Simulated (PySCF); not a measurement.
## Broadened absorption spectrum of C4H7FOS

Species: C₄H₇FOS.
Z-matrix (Å and degrees, GFN2-xTB geometry), rows numbered from 1:
```
C 
C   1  1.3144
S   2  1.8192  1  119.99
O   3  1.4610  2  106.21  1     2.95
C   3  1.8765  2   92.79  1   109.18
C   5  1.5133  3  108.09  2  -174.42
F   6  1.3735  5  109.99  3   -73.03
H   1  1.0798  2  119.01  3    -1.71
H   1  1.0771  2  123.58  3   178.57
H   2  1.0771  1  125.62  3  -177.04
H   5  1.0872  3  108.21  2    65.16
H   5  1.0872  3  107.84  2   -55.09
H   6  1.0957  5  112.00  3   168.54
H   6  1.0953  5  110.60  3    45.12
```

Method: PySCF, TDDFT PBE0/def2-SVPD, vertical, gas phase, core orbitals frozen in the response.

Broadening: Gaussians 0.5 eV wide at half height, area fixed by f = 4.319×10⁻⁹ ∫ε dν̃. The width is an assumption, not a result. The curve ends short of the highest state used, and states not computed would add to its high-energy end.

λ (nm), ε (L mol⁻¹ cm⁻¹) and a bar:
```
    192.4       3804 ##############################
    196.3       3811 ##############################
    200.1       3175 #########################
    204.0       2218 #################
    207.8       1367 ###########
    211.7        754 ######
    215.6        433 ###
    219.4        409 ###
    223.3        726 ######
    227.2       1407 ###########
    231.0       2308 ##################
    234.9       3190 #########################
    238.8       3696 #############################
    242.6       3652 #############################
    246.5       3121 #########################
    250.4       2333 ##################
    254.2       1565 ############
    258.1        931 #######
    262.0        502 ####
    265.8        252 ##
    269.7        114 #
    273.5         49 
    277.4         20 
    281.3          7
```

Problem. Where are the band maxima, and which computed states make them?

Solution. 240 nm (5.16 eV), ε about 3700, made up of S1 (100%); 194 nm (6.38 eV), ε about 3900, made up of S3 (13%), S4 (70%) and S5 (15%) (ε in L mol⁻¹ cm⁻¹; maxima over ε = 5, shares over 10%). The states used: S1 5.16 eV (f 0.069); S2 5.99 eV (f 0.0070); S3 6.18 eV (f 0.015); S4 6.36 eV (f 0.051); S5 6.67 eV (f 0.028); S6 7.04 eV (f 0.0008).

Problem. What would ε be at 6.38 eV, the highest of these maxima, with half the width (0.25 eV)?

Solution. About 5720 L mol⁻¹ cm⁻¹ against 3900, a factor of about 1.5; a lone state at its own centre would give exactly 2.

Problem. Coming from long wavelengths, where does ε first pass 100 L mol⁻¹ cm⁻¹?

Solution. At about 270 nm (4.59 eV), 0.57 eV below S1.

Problem. On this curve, what absorbance would a 10⁻⁴ mol/L sample give at 193 nm over a 1 cm path?

Solution. 193 nm is 6.424 eV, where ε is about 3900 L mol⁻¹ cm⁻¹, so A = ε c l ≈ 0.39 (Beer–Lambert, with the gas-phase spectrum and the assumed width).

One conformer stands for the species.

The TDDFT PBE0/def2-SVPD run behind this (14 atoms in its input) took 35 s on one thread of Arm Neoverse V2, with a peak memory of 0.84 GiB. The host was shared, so the time is rough.
